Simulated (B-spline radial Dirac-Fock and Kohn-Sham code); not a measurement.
# Internal conversion coefficients of Lr at 2000 keV

Z = 103 (lawrencium), transition energy 2000 keV. Method: a Dirac-Hartree-Slater potential of the neutral atom with a Latter tail (no hole, which puts coefficients of high multipoles low close above an edge), finite nucleus with surface currents. Computed with a radial finite-basis atomic code. Subshells that would emit electrons below 1 keV are left out, and so is internal pair formation.

```
subshell  electron energy (keV)        E5        M1        M2        M4        M5
       K                1846.19    0.0229    0.0113    0.0266    0.0549    0.0742
      L1                1969.85   0.00581   0.00215   0.00536    0.0131    0.0194
      L2                1970.71   0.00415  0.000349  0.000964   0.00346   0.00603
      L3                1977.61  0.000195  7.63e-06  2.69e-05  0.000400   0.00114
      M1                1992.09   0.00150  0.000526   0.00132   0.00332   0.00501
      M2                1992.51   0.00119  9.62e-05  0.000269  0.000984   0.00173
      M3                1994.15  6.06e-05  2.22e-06  8.08e-06  0.000126  0.000366
      M4                1994.81  2.72e-06  1.31e-08  9.91e-08  2.68e-06  8.82e-06
      M5                1995.12  3.13e-07  2.98e-08  4.03e-08  2.24e-07  1.03e-06
   total                           0.0369    0.0147    0.0351    0.0780     0.111
```

Task: For a pure M5 transition, what fraction of decays emits a photon?

Result: 1/(1 + α) = 0.900 with the total α = 0.111; the total includes the outer subshells that are not listed, and pair formation is not counted.
